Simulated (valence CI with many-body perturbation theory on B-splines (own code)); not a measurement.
# Which ion has this spectrum?

A relativistic CI+MBPT calculation for an atom or ion with 32 electrons gives these levels (× 10³ cm⁻¹):

```tsv
J	Parity	E	g
0	even	0.00	
1	even	3717.6	1.49
2	even	3767.8	1.16
2	odd	5082.3	1.51
1	odd	5255.2	1.11
2	odd	5687.0	0.75
1	odd	5925.2	0.84
2	odd	6553.3	1.28
3	odd	6567.7	1.10
1	even	7067.1	0.46
2	even	7117.4	1.11
2	even	7525.7	1.32
0	even	7637.4	
3	even	7900.7	1.33
```

The energies are calculated, and their last digits are not significant.

Question: Which is it?
A. Bk65+
B. Md69+
C. Es67+
D. No70+

Answer: C. Es67+, ground level (4s^2 4p1/2^2) J=0.

Timing: the run behind this took 3.4 min of wall time on one thread of Arm Neoverse V1. The host was shared with other jobs.
